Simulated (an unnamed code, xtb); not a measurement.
# Relative energy of two isomers of C4H10Si2

Structure I: `C=C1[SiH2]CC[SiH2]1`, a singlet. Structure II: `C=C[SiH]1C[SiH2]C1`, a singlet. Both are isolated molecules in the gas phase, relaxed with B3LYP-D3(BJ)/def2-SVP; the shapes shown needn't be the lowest conformers.

I (Å):

```xyz
16

C     0.0376    2.7676    2.1781
C    -0.0899    1.5707    1.5821
C    -1.1030   -0.7745    0.1968
C     0.3926   -1.0752    0.4812
Si   -1.6779    0.5536    1.4345
Si    1.2854    0.5877    0.7334
H    -0.8071    3.2871    2.6503
H     0.9952    3.3030    2.2318
H    -2.0374   -0.0698    2.7462
H    -2.8517    1.3448    0.9582
H    -1.2180   -0.3610   -0.8214
H    -1.7215   -1.6865    0.2327
H     0.8489   -1.6875   -0.3141
H     0.4897   -1.6569    1.4156
H     2.5318    0.4783    1.5491
H     1.6433    1.1981   -0.5848
```

II (Å):

| atom | x (Å) | y (Å) | z (Å) |
| --- | --- | --- | --- |
| C | -0.9188 | 2.0894 | 3.1139 |
| C | -1.3898 | 1.9149 | 1.8714 |
| C | 1.2619 | 0.3586 | 0.9760 |
| C | -1.0566 | -0.6055 | -0.0860 |
| Si | -0.4234 | 1.1084 | 0.4859 |
| Si | 0.7461 | -1.2250 | 0.0374 |
| H | -1.5156 | 2.5551 | 3.9065 |
| H | 0.0927 | 1.7767 | 3.3974 |
| H | -2.4128 | 2.2550 | 1.6566 |
| H | -0.3074 | 2.0441 | -0.6734 |
| H | 2.1757 | 0.8780 | 0.6546 |
| H | 1.3312 | 0.1763 | 2.0617 |
| H | 1.4040 | -1.3327 | -1.2981 |
| H | 0.9449 | -2.5073 | 0.7774 |
| H | -1.5611 | -0.6767 | -1.0601 |
| H | -1.7022 | -1.0733 | 0.6760 |

Q: Estimate which is lower in electronic energy at CCSD(T)/def2-SVP + ΔMP2/def2-TZVPP, and by roughly how much.

A: Not settled: CCSD(T)/def2-SVP + ΔMP2/def2-TZVPP gives E(II) − E(I) = −0.089 eV, but this leans on the basis-set step: CCSD(T) alone gives +0.097 eV.

Level by level:

| level | geometry | E(II) − E(I) (eV) | departure from the last row (eV) | job, with rough time for the two |
| --- | --- | --- | --- | --- |
| GFN2-xTB | GFN2-xTB | +0.851 | +0.940 | optimisation |
| HF/STO-3G | GFN2-xTB | +0.535 | +0.623 | single point, 0.36 s |
| r2SCAN-D4/def2-SVP | GFN2-xTB | +0.070 | +0.158 | single point, 3.8 s |
| B3LYP-D3(BJ)/def2-SVP | B3LYP-D3(BJ)/def2-SVP | +0.060 | +0.149 | optimisation, 72 s |
| HF/def2-SVP | B3LYP-D3(BJ)/def2-SVP | +0.056 | +0.145 | part of the CCSD(T) run |
| MP2/def2-SVP | B3LYP-D3(BJ)/def2-SVP | +0.072 | +0.160 | part of the CCSD(T) run |
| CCSD(T)/def2-SVP | B3LYP-D3(BJ)/def2-SVP | +0.097 | +0.186 | single point |
| CCSD(T)/def2-SVP + ΔMP2/def2-TZVPP | B3LYP-D3(BJ)/def2-SVP | −0.089 |  | single point, 52 s |

As drawn, II has 1 C–Si, 1 C–H in place of 1 C–C, 1 Si–H. Structure I has a 5-membered ring, II a 4-membered ring.

GFN2-xTB, HF/STO-3G, r2SCAN-D4/def2-SVP, B3LYP-D3(BJ)/def2-SVP, HF/def2-SVP, MP2/def2-SVP, CCSD(T)/def2-SVP put the two in the other order. The largest departure from CCSD(T)/def2-SVP + ΔMP2/def2-TZVPP is that of GFN2-xTB, 0.940 eV. The last row adds to CCSD(T) the change of the MP2 difference between the two basis sets, here −0.186 eV, a large step that makes the value less sure.

With thermal terms from frequencies at re-optimised GFN2-xTB minima (ideal gas, soft modes damped towards free rotors, one conformer each, 298.15 K, 1 atm): on the last row, ΔE + ΔZPE = −0.089, ΔH = −0.068, ΔG = −0.147 eV.

The correlated steps freeze 14 core orbitals. Programs: unnamed code, xtb 6.7.1; the last row on 4 threads of Arm Neoverse V1 on a shared host.
